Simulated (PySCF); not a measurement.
C7H7O, sextet, at a GFN2-xTB geometry of the parent state (a higher spin typed on purpose: this is an aryl radical, cresol less one ring hydrogen, whose ground state is a doublet, so the sextet is an excited state).

Input for PySCF:
```python
from pyscf import gto, scf, dft

mol = gto.Mole()
mol.atom = '''
    C    -2.817685   -0.323967   -0.283078
    C    -1.338074   -0.154381   -0.115965
    C    -0.452404   -0.500559   -1.128259
    C     0.910877   -0.338040   -0.990529
    C     1.445387    0.188091    0.190179
    O     2.794706    0.334896    0.294889
    C     0.543070    0.519666    1.168180
    C    -0.803718    0.372181    1.064960
    H    -3.046782   -1.321602   -0.654552
    H    -3.200551    0.398726   -1.004144
    H    -3.337468   -0.175067    0.659952
    H    -0.841916   -0.909441   -2.049815
    H     1.597981   -0.608757   -1.777731
    H     3.007172    0.705653    1.159234
    H    -1.460804    0.653377    1.875014
'''
mol.basis = '6-31g'
mol.charge = 0
mol.spin = 5
mol.verbose = 5
mol.build()

mf = dft.ROKS(mol)
mf.xc = 'blyp'
mf.kernel()
```

Q: What is the nuclear repulsion energy at this geometry?

A: 332.5870 Eh

Q: Estimate the dipole moment that BLYP/6-31G returns for this input.

A: 0.91 D

The dipole moment belongs to the sextet state on which the SCF converged, which isn't shown to be the lowest sextet. The nuclear repulsion depends only on the nuclei and their positions, not on the functional, basis or spin state.
